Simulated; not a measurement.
Nb29+, configuration [He] 2p6 3s2 3d2 (not the ground configuration).

All-electron calculation, scalar-relativistic Kohn-Sham, exchange-only LDA, spin-unpolarised, spherical densities, point nucleus. Program: a radial shooting solver on a logarithmic mesh with Libxc functionals.

Energy parts (eV):
part                   energy
total              -81525.903
kinetic             84273.719
electron-nucleus  -175520.883
Hartree             11355.928
exchange            -1634.667

Orbitals (lengths in bohr, moments of r in powers of bohr; <r^-3> diverges for s and p1/2; r(max) is where P^2 peaks):
orbital,occ.,eigenvalue (eV),r(max),<r^-3>
1s,2,-20511.58,0.02350,-
2s,0,-4172.298,0.1313,-
2p,6,-3924.703,0.1043,2496
3s,2,-1626.211,0.3543,-
3p,0,-1546.414,0.3389,622.7
3d,2,-1445.527,0.2685,96.73
4d,0,-780.3177,0.6605,38.19
4f,0,-752.7744,0.5151,11.38

The highest occupied level is 3d at -1445.5 eV. The configuration is held as typed, so some empty levels lie below it. Summed over all electrons, <r^2> = 0.6832 bohr^2, which gives a Langevin (diamagnetic) susceptibility term of -0.541 x 10^-6 cm^3/mol. The density falls to 0.001 e/bohr^3 at r = 0.97 bohr.

Timing: the calculation behind this took 0.05 s (wall time) on one thread (processor not recorded).
